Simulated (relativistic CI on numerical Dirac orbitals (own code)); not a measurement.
# Calculated levels, Ra2+

Calculated at this level of theory: Dirac-Coulomb-Breit CI, orbitals from a KLI potential per configuration, QED by a radiative potential, valence Slater integrals scaled by 0.85, P86 correlation energy added to each configuration (own radial code, finite nucleus).

CI space (outside the closed core [Xe] 4f14 5d10): 6s2 6p6, 6s2 6p5 6d, 6s2 6p5 6f, 6s2 6p5 7s, 6s2 6p5 7p, 6s2 6p5 5f, 6s 6p6 6d, 6s2 6p5 8s, 6s2 6p5 7d, 6s2 6p5 8p, 6s2 6p5 8d, 6s2 6p5 5g, 6s2 6p5 7f. Double excitations out of closed p, d and f shells are left out; levels of such configurations are missing from the list, as are those of other unlisted configurations, and high levels can miss mixing partners.

```csv
No.,Configuration,Term,J,E (cm⁻¹),%,Next component (%)
1,6s2 6p6,1S,0,0.0,100,
2,6s2 6p5 6d,3P°,0,120017.7,99,
3,6s2 6p5 6d,3P°,1,121792.6,77,10 3D°
4,6s2 6p5 7s,3P°,2,123324.3,59,27 6s2 6p5 6d 3P°
5,6s2 6p5 6d,3F°,4,126872.5,100,
6,6s2 6p5 6d,3F°,3,128024.5,62,27 1F°
7,6s2 6p5 7s,1P°,1,129479.5,56,29 3P°
8,6s2 6p5 6d,3D°,2,129954.1,37,32 6s2 6p5 7s 3P°
9,6s2 6p5 6d,1D°,2,131270.4,54,21 3F°
10,6s2 6p5 6d,3D°,3,134189.5,63,36 1F°
11,6s2 6p5 6d,3D°,1,147054.1,52,36 1P°
12,6s2 6p5 7p,3S,1,153331.8,52,41 3P
13,6s2 6p5 7p,3D,2,154478.3,51,36 1D
14,6s2 6p5 5f,3D,1,157254.3,98,1 6s 6p6 6d 3D
15,6s2 6p5 5f,3D,2,160379.6,83,12 3F
16,6s2 6p5 7p,3D,3,160534.3,100,
17,6s2 6p5 7p,1P,1,161143.8,62,19 3S
18,6s2 6p5 5f,3G,5,162558.6,99,1 6s2 6p5 6f 3G
19,6s2 6p5 7p,3P,2,162846.2,69,29 1D
20,6s2 6p5 5f,3G,4,164170.9,61,32 1G
21,6s2 6p5 5f,3D,3,164511.4,57,27 3F
22,6s2 6p5 7p,1S,0,166378.1,60,38 3P
23,6s2 6p5 5f,1F,3,167998.6,40,32 3G
24,6s2 6p5 5f,3F,4,169990.0,63,32 1G
25,6s2 6p5 5f,1D,2,174764.7,49,43 3F
26,6s2 6p5 6d,3F°,2,175835.0,69,24 1D°
27,6s2 6p5 7s,3P°,0,176453.0,100,
28,6s2 6p5 7s,3P°,1,177260.9,64,35 1P°
29,6s2 6p5 6d,3D°,2,178273.3,42,36 3P°
30,6s2 6p5 6d,3F°,3,179958.8,38,36 1F°
31,6s2 6p5 6d,1P°,1,184869.4,34,28 3D°
32,6s2 6p5 8s,3P°,2,190615.3,97,1 6s2 6p5 7d 3P°
33,6s2 6p5 8s,1P°,1,191274.4,60,32 3P°
34,6s2 6p5 7d,3P°,0,192505.2,100,
35,6s2 6p5 7d,3P°,1,193593.7,65,27 3D°
36,6s2 6p5 7d,3F°,3,194175.7,54,39 1F°
37,6s2 6p5 7d,3F°,4,194367.2,100,
38,6s2 6p5 7d,3D°,2,194646.7,58,29 3P°
39,6s2 6p5 7d,1D°,2,195317.7,63,21 3P°
40,6s2 6p5 7d,3D°,3,195947.6,70,27 1F°
41,6s2 6p5 8p,3S,1,201268.6,51,42 3P
42,6s2 6p5 8p,3D,2,201808.7,50,36 1D
43,6s2 6p5 7p,3D,1,202643.3,40,32 6s2 6p5 6f 3D
44,6s2 6p5 7d,1P°,1,204146.2,34,22 3D°
45,6s2 6p5 8p,3D,3,204169.2,92,3 6s2 6p5 6f 3D
```

Energies count from the lowest computed level; ° marks odd parity.

The mean weight of the leading LS term, summed over parents, in these 45 levels is 66 %, and that of the leading jj configuration (from the same eigenvectors) 87 %, so jj coupling describes them better and the LS labels are nominal.

Correlation outside the listed configurations is missing or only estimated: errors of thousands of cm⁻¹ between configurations and terms are usual at this charge. Rates and lifetimes follow the computed energies and can be off by large factors. The fine structure of a lone outer electron comes out too small, for d and f at times inverted, and misplaced configurations move strength between like terms.

LS names give the leading component of a level, which can be under half, so a name can repeat, a term be missing and a line seem to break the LS rules.

Run time: the run behind this took 2.9 s of wall time on one thread of Arm Neoverse N1. The host was shared, so the time is rough.
